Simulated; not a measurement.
All-electron atom: Yb50+ in [Ar] 3d2 (the NIST ground configuration).

All-electron calculation, scalar-relativistic Kohn-Sham, RPBE, spin-polarised, spherical densities, point nucleus; open shells are filled with parallel spins first (spin-orbit coupling, left out, can overturn this in heavy ions). Program: a radial shooting solver on a logarithmic mesh with Libxc functionals.

Energy parts (hartree):
| part | energy |
|---|---|
| total | -11755.8200 |
| kinetic | 12997.1651 |
| electron-nucleus | -26162.4133 |
| Hartree | 1585.6683 |
| exchange-correlation | -176.2401 |

Orbitals (lengths in bohr, moments of r in powers of bohr; r(90%) holds 90 % of the orbital's charge):
orbital  occ.  eigenvalue (hartree)  r(90%)
1s up       1             -2371.436  0.0357
1s down     1             -2371.433  0.0357
2s up       1             -499.2367   0.128
2s down     1             -498.8372   0.128
2p up       3             -454.5419   0.120
2p down     3             -454.2335   0.119
3s up       1             -189.1408   0.296
3s down     1             -188.7090   0.297
3p up       3             -175.7035   0.297
3p down     3             -175.2552   0.298
3d up       2             -162.0387   0.271
3d down     0             -161.4485   0.272

The highest occupied level is 3d up at -4409.3 eV. The density falls to 0.001 e/bohr^3 at r = 0.63 bohr. Summed over all electrons, <r^2> = 0.5032 bohr^2, which gives a Langevin (diamagnetic) susceptibility term of -0.399 x 10^-6 cm^3/mol.

Time and hardware: the calculation behind this took 0.14 s on one thread (processor not recorded).
